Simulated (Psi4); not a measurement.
C₂H₁₀Al₂, singlet, at a GFN2-xTB geometry (such geometries of metal compounds can be far from the true shape); M06-2X/STO-3G (Psi4 1.11).

The Psi4 input:
```
memory 2 GB

molecule {
0 1
Al    1.28736537   -0.01642584    0.22825477
Al   -1.29083694    0.01525372    0.20781473
C     0.02296813    1.65687461   -0.32912975
H     0.89539828    2.29703449   -0.10511443
H    -0.83691170    2.31832018   -0.11884823
H     0.03035899    1.54625732   -1.43281829
H     1.69750573   -0.02562045    1.72313156
H     2.40877121   -0.02718069   -0.84858799
C    -0.01765425   -1.65508046   -0.33835543
H    -0.89351296   -2.29639794   -0.13170284
H     0.83879701   -2.31768363   -0.11796905
H    -0.00747711   -1.53853160   -1.44141118
H    -1.72472561    0.01643009    1.69600003
H    -2.39495672    0.03184494   -0.88667205
}

set {
  basis sto-3g
  dft_radial_points 150
}

energy('m06-2x')
print_variables()
```

Task: Write the output that Psi4 gives for this input, abridged.

Result: 
```
   => Loading Basis Set <=

    Name: STO-3G
    Role: ORBITAL
    Keyword: BASIS

         ---------------------------------------------------------
                                   SCF
               by Justin Turney, Rob Parrish, Andy Simmonett
                          and Daniel G. A. Smith
                              RKS Reference
         ---------------------------------------------------------

  ==> Geometry <==

    Molecular point group: c1
    Full point group: C1

    Geometry (in Angstrom), charge = 0, multiplicity = 1:

       Center              X                  Y                   Z               Mass
    ------------   -----------------  -----------------  -----------------  -----------------
         AL           1.287553360811    -0.016362368764     0.204640966652    26.981538530000
         AL          -1.290648949189     0.015317191236     0.184200926652    26.981538530000
         C            0.023156120811     1.656938081236    -0.352743553348    12.000000000000
         H            0.895586270811     2.297097961236    -0.128728233348     1.007825032230
         H           -0.836723709189     2.318383651236    -0.142462033348     1.007825032230
         H            0.030546980811     1.546320791236    -1.456432093348     1.007825032230
         H            1.697693720811    -0.025556978764     1.699517756652     1.007825032230
         H            2.408959200811    -0.027117218764    -0.872201793348     1.007825032230
         C           -0.017466259189    -1.655016988764    -0.361969233348    12.000000000000
         H           -0.893324969189    -2.296334468764    -0.155316643348     1.007825032230
         H            0.838985000811    -2.317620158764    -0.141582853348     1.007825032230
         H           -0.007289119189    -1.538468128764    -1.465024983348     1.007825032230
         H           -1.724537619189     0.016493561236     1.672386226652     1.007825032230
         H           -2.394768729189     0.031908411236    -0.910285853348     1.007825032230

  Running in c1 symmetry.

  Rotational constants: A =      0.15479  B =      0.13266  C =      0.08331 [cm^-1]
  Rotational constants: A =   4640.56085  B =   3977.13639  C =   2497.68525 [MHz]
  Nuclear repulsion =  210.896521508246337

  Charge       = 0
  Multiplicity = 1
  Electrons    = 48
  Nalpha       = 24
  Nbeta        = 24

  ==> Algorithm <==

  SCF Algorithm Type is DF.
  DIIS enabled.
  MOM disabled.
  Fractional occupation disabled.
  Guess Type is SAD.
  Energy threshold   = 1.00e-06
  Density threshold  = 1.00e-06
  Integral threshold = 1.00e-12

  ==> Primary Basis <==

  Basis Set: STO-3G
    Blend: STO-3G
    Number of shells: 26
    Number of basis functions: 38
    Number of Cartesian functions: 38
    Spherical Harmonics?: true
    Max angular momentum: 1

  ==> DFT Potential <==

   => LibXC <=

    Version 7.1.2
    S. Lehtola, C. Steigemann, M. J. T. Oliveira, and M. A. L. Marques,  SoftwareX 7, 1–5 (2018) (10.1016/j.softx.2017.11.002)

   => Composite Functional: M06-2X <=

    Hybrid M06-2X Meta-GGA XC Functional  (10.1007/s00214-007-0310-x)
    Y. Zhao and D. G. Truhlar,  Theor. Chem. Acc., 120, 215, 2008

    Deriv               =              1
    GGA                 =           TRUE
    Meta                =           TRUE

    Exchange Hybrid     =           TRUE
    MP2 Hybrid          =          FALSE

   => Exchange Functionals <=

    1.0000   XC_HYB_MGGA_X_M06_2X

   => Exact (HF) Exchange <=

    0.5400               HF

   => Correlation Functionals <=

    1.0000   XC_MGGA_C_M06_2X

   => LibXC Density Thresholds  <==

    XC_MGGA_C_M06_2X:  1.00E-12
    XC_HYB_MGGA_X_M06_2X:  1.00E-15

   => Molecular Quadrature <=

    Radial Scheme          =       TREUTLER
    Pruning Scheme         =           NONE
    Nuclear Scheme         =       TREUTLER

    Blocking Scheme        =         OCTREE
    BS radius alpha        =              1
    Pruning alpha          =              1
[...]
    Max Functions          =             36
    Weights Tolerance      =       1.00E-15

   => Loading Basis Set <=

    Name: (STO-3G AUX)
    Role: JKFIT
    Keyword: DF_BASIS_SCF

  ==> Integral Setup <==

  SCF_SUBTYPE=INCORE selected. In-core MEM_DF algorithm will be used.
  Using in-core AOs.

  ==> MemDFJK: Density-Fitted J/K Matrices <==

    J tasked:                   Yes
    K tasked:                   Yes
    wK tasked:                   No
    Algorithm:                 Core
    Schwarz Cutoff:           1E-12
    Mask sparsity (%):       1.9391
    Fitting Condition:        1E-10

   => Auxiliary Basis Set <=

  Basis Set: (STO-3G AUX)
    Blend: DEF2-UNIVERSAL-JKFIT
    Number of shells: 186
    Number of basis functions: 586
    Number of Cartesian functions: 688
    Spherical Harmonics?: true
    Max angular momentum: 4

  Minimum eigenvalue in the overlap matrix is 2.4400679074E-01.
  Reciprocal condition number of the overlap matrix is 9.9975710549E-02.
    Using symmetric orthogonalization.

  ==> Pre-Iterations <==

  SCF Guess: Superposition of Atomic Densities via on-the-fly atomic UHF (no occupation information).

   -------------------------
    Irrep   Nso     Nmo
   -------------------------
     A         38      38
   -------------------------
    Total      38      38
   -------------------------

  ==> Iterations <==

                           Total Energy        Delta E     RMS |[F,P]|

   @DF-RKS iter SAD:  -556.63996134961099   -5.56640e+02   0.00000e+00
   @DF-RKS iter   1:  -560.23019541971280   -3.59023e+00   6.66373e-03 DIIS/ADIIS
   @DF-RKS iter   2:  -560.27833827914401   -4.81429e-02   2.90386e-03 DIIS/ADIIS
   @DF-RKS iter   3:  -560.28798619980603   -9.64792e-03   9.93176e-05 DIIS
   @DF-RKS iter   4:  -560.28800345162131   -1.72518e-05   1.88682e-05 DIIS
   @DF-RKS iter   5:  -560.28800395862504   -5.07004e-07   8.68504e-06 DIIS
   @DF-RKS iter   6:  -560.28800402881882   -7.01938e-08   9.02978e-07 DIIS
  Energy and wave function converged.

  ==> Post-Iterations <==

   Electrons on quadrature grid:
      Ntotal   =   47.9999692677 ; deviation = -3.073e-05

    Orbital Energies [Eh]
    ---------------------

    Doubly Occupied:

[...]
    Virtual:

[...]
    Final Occupation by Irrep:
              A
    DOCC [    24 ]
    NA   [    24 ]
    NB   [    24 ]

  @DF-RKS Final Energy:  -560.28800402881882

   => Energetics <=

    Nuclear Repulsion Energy =            210.8965215082463374
    One-Electron Energy =               -1196.7246843795576297
    Two-Electron Energy =                 450.4101296199499984
    DFT Exchange-Correlation Energy =     -24.8699707774574819
    Empirical Dispersion Energy =           0.0000000000000000
    VV10 Nonlocal Energy =                  0.0000000000000000
    Total Energy =                       -560.2880040288188184

Computation Completed

Properties will be evaluated at   0.000000,   0.000000,   0.000000 [a0]

Properties computed using the SCF density matrix

 Multipole Moments:

 ------------------------------------------------------------------------------------
     Multipole            Electronic (a.u.)      Nuclear  (a.u.)        Total (a.u.)
 ------------------------------------------------------------------------------------

 L = 1.  Multiply by 2.5417464519 to convert [e a0] to [Debye]
 Dipole X            :         -0.0152795            0.0170520            0.0017726
 Dipole Y            :         -0.0051589            0.0057574            0.0005985
 Dipole Z            :          1.9192802           -2.1419339           -0.2226537
 Magnitude           :                                                    0.2226615

 ------------------------------------------------------------------------------------

  Variable Map:
  ----------------------------------------------------------------------------
[...]
  Array Variable Map:
  ----------------------------------------------------------------------------
[...]
[...]
```
